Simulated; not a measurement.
No, 102 electrons, occupied as [Rn] 5f14 7s1 6d1 (not the ground configuration). Calculated with a radial shooting solver on a logarithmic mesh with Libxc functionals: scalar-relativistic Kohn-Sham, LDA (Slater exchange, Perdew-Wang correlation), spin-unpolarised, spherical densities, finite nucleus; Fermi nuclear charge, rms radius 5.9 fm (estimated from 0.836 A^(1/3) + 0.57 fm).

Radial electron density D(r) = 4 pi r^2 rho(r):

| r (bohr) | D(r) (e/bohr) |
|---|---|
| 0.001858 | 74.53 |
| 0.002198 | 86.94 |
| 0.002579 | 99.45 |
| 0.003051 | 112.8 |
| 0.003609 | 125.7 |
| 0.00427 | 137.2 |
| 0.005011 | 145.8 |
| 0.005927 | 151.6 |
| 0.007011 | 153.1 |
| 0.008294 | 150.4 |
| 0.009733 | 144.7 |
| 0.01151 | 137.6 |
| 0.01362 | 132.6 |
| 0.01611 | 133.5 |
| 0.01891 | 142.5 |
| 0.02237 | 160.3 |
| 0.02646 | 182.5 |
| 0.0313 | 200.9 |
| 0.03673 | 207.0 |
| 0.04345 | 197.9 |
| 0.05139 | 179.0 |
| 0.0608 | 165.0 |
| 0.07135 | 168.2 |
| 0.0844 | 187.1 |
| 0.09984 | 202.7 |
| 0.1181 | 193.7 |
| 0.1386 | 163.8 |
| 0.1639 | 136.2 |
| 0.1939 | 135.3 |
| 0.2294 | 150.3 |
| 0.2692 | 148.9 |
| 0.3185 | 118.1 |
| 0.3767 | 79.05 |
| 0.4457 | 58.13 |
| 0.523 | 55.51 |
| 0.6186 | 54.66 |
| 0.7318 | 46.71 |
| 0.8657 | 35.28 |
| 1.016 | 26.05 |
| 1.202 | 18.91 |
| 1.422 | 13.18 |
| 1.682 | 8.369 |
| 1.973 | 4.900 |
| 2.334 | 2.587 |
| 2.762 | 1.375 |
| 3.267 | 0.8107 |
| 3.834 | 0.5393 |
| 4.535 | 0.3550 |
| 5.364 | 0.2186 |
| 6.346 | 0.1231 |
| 7.447 | 0.06632 |
| 8.809 | 0.03256 |
| 10.42 | 0.01482 |
| 12.33 | 0.005997 |
| 14.47 | 0.002163 |
| 17.11 | 0.0005997 |

D(r) has 5 maxima, at r = 0.00685, 0.0361, 0.103, 0.247, 0.562 bohr, and minima at 0.0145, 0.0643, 0.179, 0.502 bohr, inside which lie 1.80, 10.71, 30.33, 63.52 electrons.

Run time: the calculation behind this took 0.2 s of wall time on one thread (processor not recorded).
